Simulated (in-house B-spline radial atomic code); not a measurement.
# Ionising Db XII (Db11+) with different functionals

Computed with a B-spline radial code for spherical atoms: scalar-relativistic (spin-free X2C) Hamiltonian, Fermi nucleus of rms radius 5.95995 fm, spin-polarised at highest spin, spherical fractional occupations for the functionals, the average over the highest-spin determinants for Hartree-Fock. The ionisation energy is the difference of two self-consistent energies, [Rn] 5f8 → [Rn] 5f7, without Breit or QED terms; ε is the level of the shell that loses the electron (its least bound occupied spin orbital). There is no spin-orbit coupling in this Hamiltonian.

Hybrids are left out here: with spherical fractional occupations of an open shell their exact exchange keeps a self-interaction that integer-occupation calculations don't have.

| method | rung | ΔSCF (eV) | -ε(5f) (eV) |
| --- | --- | --- | --- |
| Hartree-Fock | Hartree-Fock | 219.55 | 222.01 |
| AM05 | GGA | 223.42 | 210.93 |
| OLYP | GGA | 224.11 | 211.62 |
| BP86 | GGA | ? | ? |
| PW91 | GGA | ? | ? |
| TPSS | meta-GGA | 222.81 | 210.39 |

Problem. What does BP86 give?

Solution. ΔSCF 223.34 eV, and -ε(5f) = 210.86 eV.

Problem. What does PW91 give?

Solution. ΔSCF 223.29 eV, and -ε(5f) = 210.82 eV.

Problem. How do they compare with the NIST value?

Solution. NIST lists 221 eV ± 2.5 (tabulated theory, ground level to ground level). Errors run from -1.35 to +3.21 eV; all lie within about twice that uncertainty, so the table can't rank the methods. Hartree-Fock also lacks correlation.

Run times: 6 timed runs behind this took 0.31 to 0.51 s of wall time each (median 0.34 s), on one thread (processor not recorded).
